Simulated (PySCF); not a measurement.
ECD: `[BH3-][C@@H]1C[Si@@H](F)[SiH2]1`, [C2H9BFSi2]-, charge -1

Molfile (atoms numbered from 1):
```
C2H9BFSi2
     RDKit          3D

 15 15  0  0  0  0  0  0  0  0999 V2000
   -1.8417   -0.2736    0.2583 B   0  0  0  0  0  0  0  0  0  0  0  0
   -0.5639    0.4453   -0.5351 C   0  0  2  0  0  0  0  0  0  0  0  0
    0.4402   -0.6276   -1.0529 C   0  0  0  0  0  0  0  0  0  0  0  0
    1.6651   -0.6081    0.4037 Si  0  0  1  0  0  4  0  0  0  0  0  0
    3.2407   -0.5804   -0.1511 F   0  0  0  0  0  0  0  0  0  0  0  0
    0.5208    1.3607    0.7220 Si  0  0  0  0  0  4  0  0  0  0  0  0
   -1.4136   -0.9449    1.1961 H   0  0  0  0  0  0  0  0  0  0  0  0
   -2.5956    0.5854    0.6903 H   0  0  0  0  0  0  0  0  0  0  0  0
   -2.4429   -0.9991   -0.5161 H   0  0  0  0  0  0  0  0  0  0  0  0
   -0.9510    1.0501   -1.3636 H   0  0  0  0  0  0  0  0  0  0  0  0
   -0.0700   -1.5689   -1.2606 H   0  0  0  0  0  0  0  0  0  0  0  0
    0.9233   -0.3170   -1.9895 H   0  0  0  0  0  0  0  0  0  0  0  0
    1.8116   -1.8424    1.1860 H   0  0  0  0  0  0  0  0  0  0  0  0
    1.2317    2.6148    0.3199 H   0  0  0  0  0  0  0  0  0  0  0  0
    0.0407    1.7138    2.0708 H   0  0  0  0  0  0  0  0  0  0  0  0
  1  2  1  0
  2  3  1  0
  3  4  1  0
  4  5  1  0
  4  6  1  0
  6  2  1  0
  1  7  1  0
  1  8  1  0
  1  9  1  0
  2 10  1  6
  3 11  1  0
  3 12  1  0
  4 13  1  1
  6 14  1  0
  6 15  1  0
M  CHG  1   1  -1
M  END
```

Computed, not measured: TDA B97-2/aug-cc-pVDZ circular dichroism and optical rotation, one conformer, gas phase in PySCF. Geometry: GFN2-xTB.

For a gas-phase anion, states above the detachment energy (about 2.3 eV, taken as minus the energy of the highest occupied orbital) lie in the continuum and depend on the basis. Singlets 5 and 6, 15 and 16 lie within 0.01 eV of each other, so their separate moments and overlaps can depend on how they mix.

(1) Assign R or S to each stereocentre.

(2) List the lowest 20 singlet excitations with oscillator and rotatory strengths.

Results:

(1) C2 R, Si4 S.

(2) Rotatory strengths R in 10⁻⁴⁰ esu² cm², velocity form and length form (origin at the centre of mass); f in length form.
```tsv
state	E (eV)	λ (nm)	f	R (velocity)	R (length)	main
1	4.43	280	0.005	-3.7	-9.3	HOMO→LUMO+1 0.51, HOMO→LUMO 0.40
2	4.54	273	0.035	+6.7	+3.9	HOMO→LUMO 0.56, HOMO→LUMO+1 0.39
3	4.71	263	0.003	-5.3	-1.4	HOMO−1→LUMO+1 0.58, HOMO−1→LUMO 0.32
4	4.77	260	0.006	+10.4	+21.8	HOMO→LUMO+2 0.86
5	4.83	257	0.015	-8.9	-11.6	HOMO−1→LUMO 0.55, HOMO−1→LUMO+1 0.32
6	4.84	256	0.011	+1.4	+4.5	HOMO−2→LUMO+1 0.43, HOMO−2→LUMO 0.40
7	4.97	250	0.003	+3.9	+5.0	HOMO−2→LUMO 0.41, HOMO−2→LUMO+1 0.36
8	5.00	248	0.023	+6.5	+4.9	HOMO→LUMO+3 0.66, HOMO−2→LUMO 0.10
9	5.05	246	0.009	+6.4	+8.2	HOMO−1→LUMO+2 0.78, HOMO→LUMO+3 0.14
10	5.17	240	0.002	-5.7	-7.4	HOMO−2→LUMO+2 0.84
11	5.18	239	0.013	-2.9	+2.0	HOMO→LUMO+5 0.65, HOMO→LUMO+4 0.18
12	5.25	236	0.017	-2.3	-11.8	HOMO→LUMO+4 0.66, HOMO→LUMO+5 0.19
13	5.29	234	0.003	-2.4	-0.2	HOMO−1→LUMO+3 0.87
14	5.39	230	0.008	+10.2	+15.5	HOMO−2→LUMO+3 0.56, HOMO→LUMO+6 0.18
15	5.40	230	0.048	+1.1	+1.4	HOMO→LUMO+6 0.74, HOMO−2→LUMO+3 0.12
16	5.40	229	0.025	+10.0	+9.5	HOMO−3→LUMO 0.42, HOMO−2→LUMO+3 0.13
17	5.47	227	0.003	+6.3	+4.8	HOMO−1→LUMO+5 0.49, HOMO−1→LUMO+4 0.28
18	5.50	226	0.005	+2.7	+2.7	HOMO→LUMO+7 0.88
19	5.54	224	0.005	-1.3	-2.1	HOMO→LUMO+8 0.35, HOMO−1→LUMO+4 0.33
20	5.56	223	0.005	+0.3	+2.3	HOMO→LUMO+8 0.30, HOMO−2→LUMO+5 0.23
```

For state 11 the two forms differ in sign, so the sign of R isn't settled.

Among the states computed, the strongest CD band (largest |R|) is state 4. The largest dissymmetry factor in size, g = 4R/(D+G), with D and G the electric and magnetic dipole strengths, is +0.059 for state 4 (velocity form, f = 0.001), among bands with |R| over 0.5. The mirror image has the same energies and oscillator strengths and all R with the opposite sign.

The PySCF run behind this (15 atoms in its input) took 42 s of wall time on one thread of Arm Neoverse V1, with a peak memory of 0.92 GiB. The host was shared with other jobs, which can slow a run.
